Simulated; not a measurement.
All-electron atom: the germanium ion Ge+ in [Ar] 3d10 4s2 4p1.

All-electron calculation, scalar-relativistic Kohn-Sham, PBE, spin-polarised, spherical densities, finite nucleus; open shells are filled with parallel spins first; Fermi nuclear charge, rms radius 4.0742 fm. Program: a radial shooting solver on a logarithmic mesh with Libxc functionals.

Energy parts (hartree):
part                       energy
total                 -2098.55591
kinetic                2136.56369
electron-nucleus      -5047.68705
Hartree                 891.85509
exchange-correlation    -79.28765

Orbitals (lengths in bohr, moments of r in powers of bohr):
orbital  occ.  eigenvalue (hartree)     <r^2>
1s up       1             -403.1439  0.002973
1s down     1             -403.1426  0.002973
2s up       1             -50.74240   0.05203
2s down     1             -50.74207   0.05203
2p up       3             -44.38297   0.04135
2p down     3             -44.38198   0.04136
3s up       1              -6.52251    0.4496
3s down     1              -6.52101    0.4494
3p up       3              -4.57984    0.4931
3p down     3              -4.57800    0.4926
3d up       5              -1.40827    0.6959
3d down     5              -1.40449    0.6883
4s up       1              -0.74504     4.730
4s down     1              -0.71000     4.708
4p up       1              -0.42892     7.487
4p down     0              -0.39228     7.622
5s up       0              -0.17439     33.56

The highest occupied level is 4p up at -11.671 eV. The density falls to 0.001 e/bohr^3 at r = 3.93 bohr. For comparison, the ionisation energy in NIST's Atomic Spectra Database is 15.935 eV (measured). In exact Kohn-Sham theory the highest level is minus the ionisation energy, but local and semilocal functionals leave it too shallow, through self-interaction and a potential that decays too fast; potentials with the right tail come closer. Spin moment in Bohr magnetons: 1. The spin density at the nucleus is -0.4911 e/bohr^3 (1s -0.0632, 2s 0.0336, 3s -0.0037, 4s -0.4578). Summed over all electrons, <r^2> = 28.06 bohr^2, which gives a Langevin (diamagnetic) susceptibility term of -22.2 x 10^-6 cm^3/mol. The electron density at the nucleus is 3.21e+04 e/bohr^3 (large components only).

Run on one thread of a shared host, so times are rough (Intel(R) Xeon(R) Platinum 8259CL CPU @ 2.50GHz): 0.32 s of CPU time, 0.32 s wall, 16 iterations on 2314 mesh points.
